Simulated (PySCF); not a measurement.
C2H3ClF2Si, SMILES F/C=C\[Si@@H](Cl)F. Atoms are numbered in the order given.

```xyz
9

F     -2.4141    -1.0276    -0.9305
C     -2.3214     0.0524    -0.1660
C     -1.1632     0.4903     0.3257
Si     0.4695    -0.3082     0.0069
F      0.9298    -1.1602     1.3052
Cl     1.8654     1.1796    -0.2477
H     -3.2993     0.5184    -0.0015
H     -1.2114     1.3908     0.9453
H      0.4918    -1.2127    -1.1609
```
Charge 0, spin multiplicity 1.

The structure is a stationary point at PBE0-D3(BJ)/def2-SVP. The structure was generated by enumeration; whether it is a known compound was not checked. One conformer was computed; it need not be the lowest.

Two levels are set side by side: PBE/pcSseg-1 (PySCF) and HF/pcSseg-1 (PySCF). GIAO shifts against CFCl3 (¹⁹F), HCl (³⁵Cl), TMS (²⁹Si), TMS (¹H), TMS (¹³C) at the same level; non-relativistic, no solvent, atoms listed together averaged. Without spin–orbit terms, shifts of atoms bonded to Cl or Br come out too high at both levels. Differences are taken from unrounded values.

```
quantity                  HF
--------------------  ------
δ(¹⁹F) of F1 (ppm)     -76.2
δ(¹³C) of C2 (ppm)     173.9
δ(¹³C) of C3 (ppm)     107.7
δ(²⁹Si) of Si4 (ppm)   -12.6
δ(¹⁹F) of F5 (ppm)    -121.4
δ(³⁵Cl) of Cl6 (ppm)     5.9
δ(¹H) of H7 (ppm)       7.39
δ(¹H) of H8 (ppm)       5.21
δ(¹H) of H9 (ppm)       5.52
```

Question: What does PBE give, and how far is it from HF? (An estimate is asked for; the answer gives what the named calculation found.)

Answer: 
```csv
quantity,PBE,PBE minus HF
δ(¹⁹F) of F1 (ppm),-93.6,-17.4
δ(¹³C) of C2 (ppm),172.5,-1.4
δ(¹³C) of C3 (ppm),107.9,0.2
δ(²⁹Si) of Si4 (ppm),0.9,13.4
δ(¹⁹F) of F5 (ppm),-169.4,-48.0
δ(³⁵Cl) of Cl6 (ppm),78.9,73.1
δ(¹H) of H7 (ppm),7.36,-0.03
δ(¹H) of H8 (ppm),5.10,-0.11
δ(¹H) of H9 (ppm),6.32,0.80
```

Rough cost on one machine, each run with all the roots and properties that it gave: HF against PBE within a factor of 2.
